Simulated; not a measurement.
A set of 12 reactions (redistribution), with CCSD(T)/CBS values in kJ/mol:

| reaction | ΔE |
| --- | --- |
| `[SiH3][N]([SiH3])[Mg][N]([SiH3])[SiH3]` + `[NH2][GaH2]` → `[NH2][Mg][N]([SiH3])[SiH3]` + `[SiH3][N]([SiH3])[GaH2]` | 35.8 |
| `C[O][GeH]([CH3])[SH]` + `C[O][Al]([NH2])[Cl]` → `C[O][GeH]([SH])[O]C` + `[CH3][Al]([NH2])[Cl]` | 81.0 |
| `COB(N)O` + `CO[SiH2][SiH2]Cl` → `COB(O)OC` + `N[SiH2][SiH2]Cl` | 6.8 |
| `C=[CH][GaH2]` + `C#C[SiH2]C[SiH3]` → `C#C[SiH2][GaH2]` + `C=CC[SiH3]` | 28.7 |
| `C[O][In]([OH])[SH]` + `CO[SiH](Cl)O[SiH3]` → `[OH][In]([SH])[O][SiH3]` + `CO[SiH](Cl)OC` | -5.7 |
| `O[SiH2]CS` + `O[SiH2]/C=C\[SiH](O)F` → `O[SiH2]/C=C\[SiH2]O` + `O[SiH](F)CS` | 9.5 |
| `B[SiH2]CS[SiH3]` + `B/N=C\Cl` → `BC=NB` + `[SiH3]SC[SiH2]Cl` | -169.1 |
| `[SiH3][O][In]([Cl])[Cl]` + `C[N](C)[GeH3]` → `C[N](C)[In]([Cl])[Cl]` + `[SiH3][O][GeH3]` | -13.4 |
| `CB[NH][AlH][CH3]` + `BC(=C)C` → `B[C](=C)[AlH][CH3]` + `CBNC` | 117.5 |
| `O[SiH](Cl)[S][GeH2][Cl]` + `F[Si](F)(Cl)[GeH3]` → `O[SiH](Cl)[GeH3]` + `F[Si](F)(Cl)[S][GeH2][Cl]` | 13.0 |
| `BC[SiH](C)Cl` + `BF` → `C[SiH2]Cl` + `BCBF` | -2.9 |
| `C[Te][SiH2]O` + `N[SiH](O)F` → `C[Te][SiH](N)F` + `O[SiH2]O` | 8.9 |

Gas-phase electronic energies from the program, PBE0-D4/def2-TZVP geometries. CBS: MP2 limit from def2 TZ/QZ plus the TZ coupled-cluster correction, frozen cores. This one scheme is used for every species. Double bonds are as drawn, so ΔE can hold a change between cis and trans. DFT in def2-TZVPP. B3LYP here is the variant with VWN-RPA as its local correlation; programs differ in this. def2 core potentials past Kr. For Ga, Ge, In, Mg, Te outer-core shells are correlated without core-valence functions, which leaves a few kJ/mol of doubt a bond. Scalar relativity is left out up to krypton. Each species was taken in one conformer, which may not be the lowest.

Give the mean, mean absolute and largest difference (level minus CCSD(T)/CBS, kJ/mol) for: PBE-D4, r2SCAN-D4, PBE0-D4, B3LYP-D4, ωB97X-V, ωB97M-V, B2PLYP, PBE, PBE0, B3LYP, HF/def2-TZVPP, SCS-MP2/def2-TZVPP, MP2/CBS(def2), CCSD/CBS(def2). (An estimate is asked.)

Computed: 
```tsv
level	mean	mean absolute	largest
PBE-D4	-2.6	5.7	-19.5
r2SCAN-D4	-1.0	2.7	-9.3
PBE0-D4	-2.0	3.9	-15.5
B3LYP-D4	-1.8	3.3	-10.5
ωB97X-V	-1.4	2.8	7.8
ωB97M-V	-1.6	1.8	-8.5
B2PLYP	-1.3	2.8	-9.8
PBE	-2.8	6.5	-20.3
PBE0	-2.2	4.7	-16.1
B3LYP	-2.1	4.9	-11.8
HF/def2-TZVPP	-1.1	3.3	-9.3
SCS-MP2/def2-TZVPP	-0.3	2.3	-10.6
MP2/CBS(def2)	0.7	2.6	6.6
CCSD/CBS(def2)	0.0	0.8	2.7
```

The largest T1 diagnostic in the set is 0.017, for `BC=NB` (customary mark 0.02).

CCSD(T)/CBS is a level of theory with its own doubt, and the functionals carry their triple-zeta basis error, so these figures describe this set and don't rank the functionals.

Wall-clock times of runs on species here (4 to 19 atoms): PBE-D4/def2-TZVPP single point (48 runs), 0.4 to 23 s each on 2 to 4 threads, plus one NVIDIA H100 GPU for 10 of the runs; r2SCAN-D4/def2-TZVPP single point (48 runs), 0.7 to 30 s each on 2 to 4 threads, plus one NVIDIA H100 GPU for 10 of the runs; wB97M-V/def2-TZVPP single point (48 runs), 1.1 to 42 s each on 2 to 4 threads, plus one NVIDIA H100 GPU for 10 of the runs; PBE0-D4/def2-TZVP vibrational analysis (30 runs), 2.1 s to 4.4 min each on 2 to 4 threads, plus one NVIDIA H100 GPU for 2 of the runs. They ran on various AMD EPYC, Arm Neoverse and Intel Xeon processors (where recorded). Some hosts and some GPUs were shared with other jobs. The program was a development build.
